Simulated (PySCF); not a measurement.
Some computed properties have been withheld. Give your best values.

Species: C6H4FNO2.
Bonds: O1–N2 (double), N2–O3, N2–C4, C4–C5 (aromatic), C5–C6 (aromatic), C6–C7 (aromatic), C7–C8 (aromatic), C8–F9, C8–C10 (aromatic), C4–C10 (aromatic). Hydrogens: H11 on C5; H12 on C6; H13 on C7; H14 on C10.

Conformer (atom-mapped SMILES and torsion angles): `[O:1]=[N+:2]([O-:3])[c:4]1[cH:5][cH:6][cH:7][c:8]([F:9])[cH:10]1`: O1–N2–C4–C5 180°.

```csv
property,level,value
point group,PBE0-D3(BJ)/def2-SVP,?
"rotational constants A, B, C",PBE0-D3(BJ)/def2-SVP,?
dipole moment,PBE0/def2-SVPD,4.01 D
HOMO energy,PBE0/def2-SVPD,?
LUMO energy,PBE0/def2-SVPD,?
lowest singlet excitation,TDDFT PBE0/def2-SVPD,?
strongest line among the 6 lowest singlet transitions,TDDFT PBE0/def2-SVPD,?
static isotropic polarisability,PBE0/def2-SVPD,85.6 au
electronic spatial extent ⟨r²⟩ about the centre of nuclear charge,PBE0/def2-SVPD,?
```

The electronic properties come from PySCF, for the isolated species, density fitting. Geometry: PBE0-D3(BJ)/def2-SVP; no solvent, vibrations or thermal averaging.

The lowest singlet excitation?

4.00 eV (310 nm, f = 0.000).

Give the LUMO energy.

-2.84 eV.

Give the rotational constants A, B, C.

2.736, 0.973, 0.718 GHz.

Give the electronic spatial extent ⟨r²⟩ about the centre of nuclear charge.

1426 bohr².

Give the strongest line among the 6 lowest singlet transitions.

S4 at 4.98 eV (249 nm, f = 0.178).

Give the point group.

Cs.

What is the HOMO energy?

-8.09 eV.

A dipole of 4.01 D is allowed in Cs, and pure rotational transitions are dipole-allowed. The rotational constants make it an asymmetric top with κ = (2B − A − C)/(A − C) = -0.75, nearer the prolate limit (−1). The principal polarisabilities are 47.5, 96.4 and 112.8 au; their mean is the isotropic value.

Wall times with 14 atoms in the input: TDDFT PBE0/def2-SVPD, 88 s; PBE0-D3(BJ)/def2-SVP geometry optimisation, 3.1 min. They ran on one thread of Intel Xeon Platinum 8259CL. The times give a sense of scale, and aren't a controlled comparison. The hosts were shared with other jobs, which can slow a run.
